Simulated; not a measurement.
The curium ion Cm67+, configuration [Ar] 3d10 4s1 (the NIST ground configuration).

Calculated with a radial shooting solver on a logarithmic mesh with Libxc functionals: scalar-relativistic Kohn-Sham, PBE, spin-unpolarised, spherical densities, point nucleus.

Energy parts (hartree):
total: -27127.4570
kinetic: 33309.5915
electron-nucleus: -64056.4913
Hartree: 3957.9021
exchange-correlation: -338.4594

Orbitals (lengths in bohr, moments of r in powers of bohr):
orbital  occ.  eigenvalue (hartree)      <r^2>
1s          2             -4902.957  0.0002307
2s          2             -1060.531   0.003414
2p          6             -895.5369   0.003127
3s          2             -381.5271    0.02114
3p          6             -335.5400    0.02275
3d         10             -300.4396    0.01868
4s          1             -190.8168    0.08002

The highest occupied level is 4s at -5192.4 eV. Summed over all electrons, <r^2> = 0.4717 bohr^2, which gives a Langevin (diamagnetic) susceptibility term of -0.374 x 10^-6 cm^3/mol. The density falls to 0.001 e/bohr^3 at r = 0.64 bohr.

Cost: the run behind this took 0.11 s of wall time on one thread (processor not recorded).
